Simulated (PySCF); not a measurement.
A series of related molecules.

All values: B3LYP/def2-SVPD (PySCF) at GFN2-xTB geometries, gas phase, one conformer each. Core orbitals are frozen in the response; Δα² is half the sum of the squared differences of the principal polarisabilities.

Question: Rank by polarisability anisotropy Δα, lowest first.
A. `[CH3:1][S:2][SiH2:3][C:4]1=[CH:5][CH2:6][C@@H:7]1[F:8]` with C1–S2–Si3–C4 57°, S2–Si3–C4–C5 69°
B. `[CH3:1][S:2][SiH2:3][C:4]1=[CH:5][CH2:6][Si@@H:7]1[F:8]` with C1–S2–Si3–C4 -62°, S2–Si3–C4–C5 166°
C. `[F:1][C@@H:2]1[CH2:3][CH:4]=[C:5]1[SiH2:6][S:7][SiH3:8]` with C4–C5–Si6–S7 10°, C5–Si6–S7–Si8 -178°
D. `[CH3:1][S:2][SiH2:3][C:4]1=[CH:5][SiH2:6][C@H:7]1[F:8]` with C1–S2–Si3–C4 -60°, S2–Si3–C4–C5 86°
E. `[CH3:1][S:2][SiH2:3][C:4]1=[CH:5][CH2:6][CH2:7]1` with C1–S2–Si3–C4 -62°, S2–Si3–C4–C5 -15°

Answer: A (3.81 Å³), E (4.53 Å³), B (5.27 Å³), D (6.50 Å³), C (8.99 Å³).

Question: Rank by dipole moment, highest first.
A. `[CH3:1][S:2][SiH2:3][C:4]1=[CH:5][CH2:6][Si@@H:7]1[F:8]` with C1–S2–Si3–C4 -62°, S2–Si3–C4–C5 166°
B. `[CH3:1][S:2][SiH2:3][C:4]1=[CH:5][SiH2:6][C@H:7]1[F:8]` with C1–S2–Si3–C4 -60°, S2–Si3–C4–C5 86°
C. `[F:1][C@@H:2]1[CH2:3][CH:4]=[C:5]1[SiH2:6][S:7][SiH3:8]` with C4–C5–Si6–S7 10°, C5–Si6–S7–Si8 -178°
D. `[F:1][C@@H:2]1[CH2:3][CH:4]=[C:5]1[SiH2:6][SH:7]` with C4–C5–Si6–S7 4°, C5–Si6–S7–H -52°
E. `[CH3:1][S:2][SiH2:3][C:4]1=[CH:5][CH2:6][C@@H:7]1[F:8]` with C1–S2–Si3–C4 57°, S2–Si3–C4–C5 69°

Answer: B (2.96 D), A (2.58 D), E (2.19 D), D (1.81 D), C (1.13 D).

Question: Rank by HOMO–LUMO gap, lowest first.
A. `F[C@@H]1CC=C1[SiH2]S[SiH3]`
B. `CS[SiH2]C1=CC[Si@@H]1F`
C. `CS[SiH2]C1=CCC1`

Answer: B (5.17 eV), C (5.78 eV), A (5.99 eV).

All values together:

```csv
SMILES,change,formula,μ (D),HOMO (eV),LUMO (eV),α (Å³),Δα (Å³),electrons,α per electron (Å³)
CS[SiH2]C1=CC[C@@H]1F,parent,C5H9FSSi,2.19,-6.48,-1.27,15.72,3.81,78,0.201
CS[SiH2]C1=C[SiH2][C@H]1F,C replaced by Si,C4H9FSSi2,2.96,-6.60,-1.49,18.17,6.50,86,0.211
F[C@@H]1CC=C1[SiH2]S,terminal C group replaced by H,C4H7FSSi,1.81,-7.11,-1.05,13.87,5.07,70,0.198
F[C@@H]1CC=C1[SiH2]S[SiH3],C replaced by Si,C4H9FSSi2,1.13,-7.04,-1.05,18.10,8.99,86,0.210
CS[SiH2]C1=CC[Si@@H]1F,C replaced by Si,C4H9FSSi2,2.58,-6.48,-1.31,17.45,5.27,86,0.203
CS[SiH2]C1=CCC1,terminal F group replaced by H,C5H10SSi,2.20,-6.43,-0.64,15.69,4.53,70,0.224
```

Conformers: `[CH3:1][S:2][SiH2:3][C:4]1=[CH:5][CH2:6][C@@H:7]1[F:8]` with C1–S2–Si3–C4 57°, S2–Si3–C4–C5 69°; `[CH3:1][S:2][SiH2:3][C:4]1=[CH:5][SiH2:6][C@H:7]1[F:8]` with C1–S2–Si3–C4 -60°, S2–Si3–C4–C5 86°; `[F:1][C@@H:2]1[CH2:3][CH:4]=[C:5]1[SiH2:6][SH:7]` with C4–C5–Si6–S7 4°, C5–Si6–S7–H -52°; `[F:1][C@@H:2]1[CH2:3][CH:4]=[C:5]1[SiH2:6][S:7][SiH3:8]` with C4–C5–Si6–S7 10°, C5–Si6–S7–Si8 -178°; `[CH3:1][S:2][SiH2:3][C:4]1=[CH:5][CH2:6][Si@@H:7]1[F:8]` with C1–S2–Si3–C4 -62°, S2–Si3–C4–C5 166°; `[CH3:1][S:2][SiH2:3][C:4]1=[CH:5][CH2:6][CH2:7]1` with C1–S2–Si3–C4 -62°, S2–Si3–C4–C5 -15°.

Question: Give the shifts from the parent, `CS[SiH2]C1=CC[C@@H]1F`.

Answer: 
```csv
SMILES,change in μ (D),change in HOMO (eV),change in LUMO (eV),change in mean α (Å³)
CS[SiH2]C1=C[SiH2][C@H]1F,+0.77,-0.12,-0.22,+2.45
F[C@@H]1CC=C1[SiH2]S,-0.38,-0.63,+0.22,-1.85
F[C@@H]1CC=C1[SiH2]S[SiH3],-1.06,-0.56,+0.22,+2.38
CS[SiH2]C1=CC[Si@@H]1F,+0.39,0.00,-0.04,+1.73
CS[SiH2]C1=CCC1,+0.01,+0.05,+0.63,-0.03
```

Question: How closely does the mean polarisability follow the number of electrons in this set?

Answer: The correlation coefficient is 0.92; α per electron runs from 0.198 to 0.224 Å³.

Run times: 6 timed runs behind this (TDDFT B3LYP/def2-SVPD; inputs of 14 to 17 atoms) took 44 s to 1.9 min of wall time each (median 75 s), on one thread of various Arm Neoverse and Intel Xeon processors. The hosts were shared with other jobs, which can slow a run.
